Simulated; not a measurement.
Results at the PBE0-D4/def2-TZVP geometry: HOMO–LUMO gap (PBE0/def2-TZVPP) 7.05 eV; LUMO energy (ωB97M-V/def2-TZVPP) 1.91 eV; HOMO energy (PBE/def2-TZVPP) -5.55 eV.

Each molecule was computed in one conformer, which needn't be the lowest.

(1) Which molecule gave them?
A. `N/C([SiH3])=C\O`
B. `C=N[SiH](F)CCl`
C. `[CH3][SbH][OH]`
D. `C1CO[SiH2]N1`

Results:

(1) A. The others give `C1CO[SiH2]N1`: 7.36, 2.06, -5.52; `[CH3][SbH][OH]`: 6.16, 0.84, -5.90; `C=N[SiH](F)CCl`: 6.20, 0.79, -6.19.

Wall-clock times of runs on species here: PBE0-D4/def2-TZVP vibrational analysis (2 runs), 84 s to 2.6 min each. They ran on 2 to 4 threads of AMD EPYC 7B13 or Arm Neoverse V2. Shared hosts; development build.
